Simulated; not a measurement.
Rg-, configuration [Rn] 5f14 6d10 7s2.

All-electron calculation, scalar-relativistic Kohn-Sham, r2SCAN, spin-unpolarised, spherical densities, finite nucleus; meta-GGA in the generalised Kohn-Sham scheme; Fermi nuclear charge, rms radius 6.05 fm (estimated from 0.836 A^(1/3) + 0.57 fm); hard spherical wall at 15 bohr. Program: a radial shooting solver on a logarithmic mesh with Libxc functionals.

Energy parts (hartree):
| part | energy |
|---|---|
| total | -45787.2450 |
| kinetic | 60120.6193 |
| electron-nucleus | -121643.1130 |
| Hartree | 16405.8760 |
| exchange-correlation | -670.6272 |

Orbitals (lengths in bohr, moments of r in powers of bohr):
[
 {"orbital": "1s", "occ.": "2", "eigenvalue (hartree)": "-6896.367", "<r>": "0.009981", "<r^2>": "0.0001452"},
 {"orbital": "2s", "occ.": "2", "eigenvalue (hartree)": "-1398.791", "<r>": "0.04189", "<r^2>": "0.002113"},
 {"orbital": "2p", "occ.": "6", "eigenvalue (hartree)": "-1057.729", "<r>": "0.04205", "<r^2>": "0.002181"},
 {"orbital": "3s", "occ.": "2", "eigenvalue (hartree)": "-374.2091", "<r>": "0.1093", "<r^2>": "0.01373"},
 {"orbital": "3p", "occ.": "6", "eigenvalue (hartree)": "-282.9021", "<r>": "0.1187", "<r^2>": "0.01639"},
 {"orbital": "3d", "occ.": "10", "eigenvalue (hartree)": "-226.2080", "<r>": "0.1095", "<r^2>": "0.01400"},
 {"orbital": "4s", "occ.": "2", "eigenvalue (hartree)": "-106.2314", "<r>": "0.2332", "<r^2>": "0.06138"},
 {"orbital": "4p", "occ.": "6", "eigenvalue (hartree)": "-76.62578", "<r>": "0.2608", "<r^2>": "0.07726"},
 {"orbital": "4d", "occ.": "10", "eigenvalue (hartree)": "-54.95538", "<r>": "0.2696", "<r^2>": "0.08346"},
 {"orbital": "4f", "occ.": "14", "eigenvalue (hartree)": "-34.70942", "<r>": "0.2564", "<r^2>": "0.07580"},
 {"orbital": "5s", "occ.": "2", "eigenvalue (hartree)": "-26.90816", "<r>": "0.4629", "<r^2>": "0.2395"},
 {"orbital": "5p", "occ.": "6", "eigenvalue (hartree)": "-17.16540", "<r>": "0.5338", "<r^2>": "0.3195"},
 {"orbital": "5d", "occ.": "10", "eigenvalue (hartree)": "-9.30378", "<r>": "0.6028", "<r^2>": "0.4114"},
 {"orbital": "6s", "occ.": "2", "eigenvalue (hartree)": "-4.40981", "<r>": "0.9543", "<r^2>": "1.016"},
 {"orbital": "5f", "occ.": "14", "eigenvalue (hartree)": "-2.07701", "<r>": "0.7296", "<r^2>": "0.6209"},
 {"orbital": "6p", "occ.": "6", "eigenvalue (hartree)": "-1.83037", "<r>": "1.202", "<r^2>": "1.622"},
 {"orbital": "7s", "occ.": "2", "eigenvalue (hartree)": "-0.05717", "<r>": "2.726", "<r^2>": "8.645"},
 {"orbital": "6d", "occ.": "10", "eigenvalue (hartree)": "0.03449", "<r>": "1.933", "<r^2>": "4.593"},
 {"orbital": "7p", "occ.": "0", "eigenvalue (hartree)": "0.13353", "<r>": "8.852", "<r^2>": "85.12"},
 {"orbital": "7d", "occ.": "0", "eigenvalue (hartree)": "0.16340", "<r>": "10.10", "<r^2>": "106.3"},
 {"orbital": "6f", "occ.": "0", "eigenvalue (hartree)": "0.19490", "<r>": "10.54", "<r^2>": "114.6"}
]

The highest occupied level is 6d at 0.939 eV. Summed over all electrons, <r^2> = 92.95 bohr^2, which gives a Langevin (diamagnetic) susceptibility term of -73.6 x 10^-6 cm^3/mol. The density falls to 0.001 e/bohr^3 at r = 4.71 bohr.

Timing: the run behind this took 0.26 s of wall time on one thread (processor not recorded).
